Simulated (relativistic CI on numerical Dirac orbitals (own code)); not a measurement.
**Charge states of berkelium**

Method of calculation: Dirac-Coulomb-Breit CI, separate exchange-only KLI orbitals for each configuration, a model potential for QED, valence Slater integrals scaled by 0.9 (own radial code, finite nucleus).

Each species is treated in one configuration, given outside its closed core. Radial values are for the open shell of highest l, unscaled and averaged over j; ζ includes the Breit term. Labels give the leading LS character, summed over repeated terms.

```tsv
Ion	Configuration	Its lowest level	LS weight (%)	⟨r⟩ (bohr)	⟨r²⟩ (bohr²)	F² (cm⁻¹)	F⁴ (cm⁻¹)	ζ (cm⁻¹)
Bk52+	4d9	2D_5/2	100	0.2931	0.09844			232300
Bk53+	4d8	3F_4	84	0.2916	0.0974	341600	232600	235300
Bk54+	4d7	4F_9/2	53	0.29	0.09637	343200	233800	238200
Bk55+	4d6	J = 4 (mixed)	42	0.2885	0.09536	344900	235000	241200
Bk56+	4d5	?	?	?	?	?	?	?
Bk57+	4d4	3P_0	62	0.2855	0.09338	348300	237300	247300
Bk58+	4d3	J = 3/2 (mixed)	43	0.284	0.09242	350000	238500	250300
Bk59+	4d2	3F_2	70	0.2826	0.09147	351600	239700	253400
Bk60+	4d	2D_3/2	100	0.2811	0.09054			256500
Bk61+	3d10 4s2 4p6	1S_0	100					
Bk62+	3d10 4s2 4p5	2P°_3/2	100	0.2795	0.0889			2.195e+06
Bk63+	3d10 4s2 4p4	3P_2	68	0.2784	0.08821	359200		2.215e+06
Bk64+	3d10 4s2 4p3	J = 3/2 (mixed)	49	0.2773	0.08752	360400		2.236e+06
Bk65+	3d10 4s2 4p2	3P_0	68	0.2762	0.08684	361600		2.257e+06
Bk66+	3d10 4s2 4p	2P°_1/2	100	0.2751	0.08617			2.278e+06
Bk67+	3d10 4s2	1S_0	100					
Bk68+	3d10 4s	2S_1/2	100	0.262	0.07759			
Bk69+	3d10	1S_0	100					
Bk70+	3d9	2D_5/2	100	0.1242	0.01792			783400
Bk71+	3d8	3F_4	83	0.1235	0.0177	824900	532400	794300
Bk72+	3d7	4F_9/2	52	0.1229	0.0175	830100	536000	805400
Bk73+	3d6	J = 4 (mixed)	43	0.1222	0.01729	835400	539600	816500
Bk74+	3d5	J = 5/2 (mixed)	29	0.1215	0.01709	840700	543200	827800
Bk75+	3d4	3P_0	62	0.1208	0.0169	845900	546700	839300
```

Problem. Fill in the row of Bk56+.

Solution. Its lowest level J = 5/2 (mixed); LS weight (%) 28; ⟨r⟩ (bohr) 0.287; ⟨r²⟩ (bohr²) 0.09436; F² (cm⁻¹) 346600; F⁴ (cm⁻¹) 236200; ζ (cm⁻¹) 244200.

Time and hardware: 24 timed runs behind this needed 0.08 to 0.13 s of wall time each (median 0.1 s), on one thread (processor not recorded).
